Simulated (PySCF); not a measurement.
All values below come from PBE-D3(BJ)/def2-TZVP // B3LYP-D3(BJ)/def2-SVP run with PySCF. All species are isolated molecules in the gas phase. One relaxed conformer stands for a flexible species; it need not be the lowest. Excitations are Tamm–Dancoff values on a coarser integration grid. The basis has no diffuse functions, so Rydberg states are missing or too high.

Reference species (SMILES): `n1cc(cc2c1cccc2)B` (neutral, multiplicity 1).

| Item | Value |
|---|---|
| S1 oscillator strength | 0.000 |
| S1–T1 gap (TDA) | 0.11 eV |
| LUMO | -3.30 eV |

After one change: the S1 oscillator strength hardly moves; the S1–T1 gap (TDA) rises by 0.02 eV; the LUMO goes up by 0.04 eV.

Task: What was changed between the two runs? The new species is one of these.
(A) `Bc1cccc2ncccc12`
(B) `Bc1ccc2ccccc2n1`
(C) `Bc1ccnc2ccccc12`

Result: A, `Bc1cccc2ncccc12`
